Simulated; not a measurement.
Values are calculated unless marked as measured or tabulated.
All-electron atom: Rh14+ in [Ar] 3d10 4s1 4p(1/2: 2, 3/2: 0) (not the ground configuration). Level of theory: Dirac Kohn-Sham, BLYP, spin-unpolarised, spherical densities, finite nucleus; Fermi nuclear charge, rms radius 4.4945 fm (a radial shooting solver on a logarithmic mesh with Libxc functionals).

Unscreened Slater integrals over Kohn-Sham orbitals (hartree). Large and small components are both included. Empty in this configuration: 4p3/2.

| integral | value |
|---|---|
| F0(4p1/2,4p1/2) | 1.0025 |
| F0(4p1/2,4s1/2) | 1.0176 |
| G1(4p1/2,4s1/2) | 0.69645 |
| F0(4p1/2,3d5/2) | 1.2744 |
| G3(4p1/2,3d5/2) | 0.11413 |
| F0(4p1/2,3d3/2) | 1.2762 |
| G1(4p1/2,3d3/2) | 0.11534 |
| F0(4p1/2,4p3/2) | 0.99301 |
| G2(4p1/2,4p3/2) | 0.52401 |
| F0(4s1/2,4s1/2) | 1.0338 |
| F0(4s1/2,3d5/2) | 1.3023 |
| G2(4s1/2,3d5/2) | 0.12023 |
| F0(4s1/2,3d3/2) | 1.3041 |
| G2(4s1/2,3d3/2) | 0.11928 |
| F0(4s1/2,4p3/2) | 1.0076 |
| G1(4s1/2,4p3/2) | 0.68742 |
| F0(3d5/2,3d5/2) | 2.4898 |
| F2(3d5/2,3d5/2) | 1.2406 |
| F4(3d5/2,3d5/2) | 0.79143 |
| F0(3d5/2,3d3/2) | 2.5011 |
| F2(3d5/2,3d3/2) | 1.2448 |
| G2(3d5/2,3d3/2) | 1.2389 |
| G4(3d5/2,3d3/2) | 0.79029 |
| F0(3d5/2,4p3/2) | 1.2545 |
| F2(3d5/2,4p3/2) | 0.33638 |
| G1(3d5/2,4p3/2) | 0.11219 |
| G3(3d5/2,4p3/2) | 0.11070 |
| F0(3d3/2,3d3/2) | 2.5126 |
| F2(3d3/2,3d3/2) | 1.2492 |
| F0(3d3/2,4p3/2) | 1.2563 |
| F2(3d3/2,4p3/2) | 0.33418 |
| G1(3d3/2,4p3/2) | 0.11174 |
| G3(3d3/2,4p3/2) | 0.10989 |
| F0(4p3/2,4p3/2) | 0.98390 |
| F2(4p3/2,4p3/2) | 0.52047 |

The run behind this took 0.12 s on one thread (processor not recorded).
